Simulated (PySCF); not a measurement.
## A ladder of Hamiltonians for Ds¹⁰⁶⁺ (darmstadtium, charge +106)

Occupied: 1s1/2, 2s1/2. Hartree-Fock calculated with PySCF 2.14 in an even-tempered Gaussian basis (15 s from 42 bohr⁻², ratio 2.7; 14 p from 50 bohr⁻², ratio 2.7), Gaussian nucleus throughout. NR is non-relativistic, sf-X2C the spin-free one-electron X2C Hamiltonian, X2C adds the bare one-electron spin-orbit term, X2C-SNSO screens it by Boettger's factors, DC is four-component Dirac-Coulomb, and the Gaunt and Breit terms are added at first order (total energies over the DC spinors, levels after relaxing the spinors in that mean field). QED terms are absent. Levels marked empty are virtual spinors of this ion.

```json
{"Hamiltonian": "NR", "E (hartree)": "-14949.9283"}
{"Hamiltonian": "sf-X2C", "E (hartree)": "-18772.2645"}
{"Hamiltonian": "X2C", "E (hartree)": "-18772.2645"}
{"Hamiltonian": "X2C-SNSO", "E (hartree)": "-18772.2645"}
{"Hamiltonian": "DC", "E (hartree)": "-18791.8227"}
{"Hamiltonian": "DC+Gaunt", "E (hartree)": "-18762.4335"}
{"Hamiltonian": "DC+Breit", "E (hartree)": "-18763.1800"}
```

| level (eV) | NR | sf-X2C | X2C | X2C-SNSO | DC | DC+Gaunt | DC+Breit |
| --- | --- | --- | --- | --- | --- | --- | --- |
| 1s1/2 | -161553.3 | -200085.3 | -200085.3 | -200085.3 | -200537.3 | -199842.0 | -199851.7 |
| 2s1/2 | -39522.0 | -51711.3 | -51711.3 | -51711.3 | -51784.9 | -51688.4 | -51698.4 |
| 2p1/2 (empty) | -38893.8 | -42656.4 | -50944.5 | -50707.5 | -50826.7 | -50657.6 | -50674.0 |
| 2p3/2 (empty) | -38893.8 | -42656.4 | -40304.2 | -40341.6 | -40354.5 | -40284.2 | -40301.9 |
| 3s1/2 (empty) | -17191.8 | -21272.2 | -21272.2 | -21272.2 | -21292.2 | -21266.4 | -21270.5 |

How large are the two-electron picture-change error of X2C and the Breit correction in the total energy?

X2C-1e lies 19.5582 hartree above Dirac-Coulomb; Gaunt adds 29.3892 and the full Breit term 28.6427 hartree.

| interval (eV) | X2C | X2C-SNSO | DC | DC+Gaunt | DC+Breit |
| --- | --- | --- | --- | --- | --- |
| 2p3/2 − 2p1/2 | 10640 | 10370 | 10470 | 10370 | 10370 |

Weight of the small component: 1s1/2 0.198, 2s1/2 0.0508, 2p1/2 0.0508, 2p3/2 0.0401, 3s1/2 0.0209.

Koopmans' value for the highest occupied level at DC+Breit: 51698.4 eV, against an ionisation energy of 51600 ± 600 eV (theoretical estimate listed by NIST; NIST Atomic Spectra Database, ionization energies); the former lacks relaxation, correlation, QED and recoil.

The whole ladder took 37 s of wall time on 1 thread of Neoverse-V2 (shared host), launched as `OMP_NUM_THREADS=1 python relrun3.py TASK.json OUT` (a driver that calls PySCF for each Hamiltonian).
